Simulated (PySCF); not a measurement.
Isomers C₇H₈F₂Si:

A. `C[C@H]1[SiH2]C=C1C#CC(F)F`
B. `C#CCC(=C)[SiH2]C=C(F)F`
C. `C#CCC(=C)/C=C(/F)[SiH2]F`

Spectrum 1. 1H NMR (500 MHz, computed): δ 6.86 (m, 1H), 6.81 (m, 1H), 4.90 (m, 1H), 4.55 (m, 1H), 2.49 (m, 1H), 1.43 (d, 3H). 13C{1H} NMR (computed): δ 156.7 (C), 155.1 (CH), 111.1 (CH), 94.1 (C), 90.7 (C), 35.8 (CH), 19.4 (CH3).

Spectrum 2. 1H NMR (500 MHz, computed): δ 7.58 (m, 1H), 5.49 (m, 1H), 5.43 (m, 2H), 5.43 (m, 1H), 3.17 (d, 2H), 1.56 (t, 1H). 13C{1H} NMR (computed): δ 170.5 (C), 145.1 (C), 137.8 (CH), 124.1 (CH2), 86.0 (C), 77.5 (CH), 30.4 (CH2).

Spectrum 3. 1H NMR (500 MHz, computed): δ 6.21 (br s, 1H), 5.83 (br s, 1H), 4.94 (d, 2H), 4.11 (m, 1H), 3.22 (d, 2H), 1.66 (t, 1H). 13C{1H} NMR (computed): δ 173.5 (C), 149.7 (C), 137.8 (CH2), 86.0 (C), 79.3 (CH), 67.5 (CH), 31.8 (CH2).

- GIAO PBE0/pcSseg-1 shieldings
- geometry: GFN2-xTB
- code: PySCF
- relativity neglected, a single conformation, fast rotation and ring inversion assumed for equivalent nuclei, in vacuum

Scale: 1H (σ = 31.72 ppm), 13C (σ = 186.93 ppm) against TMS (reference shieldings calculated alike). Splittings of carbon signals by F and P are missing where no couplings were computed. Where no couplings were computed, multiplicities follow the n + 1 count of equivalent neighbours, and m marks all less simple cases (inequivalent or close neighbours, rings, F or P nearby). Shifts are as computed. Against solution values, carbons near 30 ppm lie about +3 ppm off and those near 130 ppm about +5 ppm. Of 1309 compounds with measured shifts, 239 miss one by over three times the rms of a fit or turn the order of signals round; such compounds aren't used in these exercises.

Which spectrum belongs to which compound?

Answers

1–A, 2–C, 3–B.

- Spectrum 1 (A): 7 13C signals; δC 156.7 is a fully substituted alkene carbon; δC 155.1 is an alkene CH.
- Spectrum 2 (C): 7 13C signals; δC 145.1 is a fully substituted alkene carbon; δC 137.8 is an alkene CH.
- Spectrum 3 (B): 7 13C signals; δC 149.7 is a fully substituted alkene carbon; δC 137.8 is a terminal =CH2 carbon.

Timing: 3 timed runs behind this (PBE0/pcSseg-1 NMR shielding; inputs of 18 atoms) needed 77 to 78 s of wall time each, on one thread of Arm Neoverse N1. The hosts were shared with other jobs, which can slow a run.
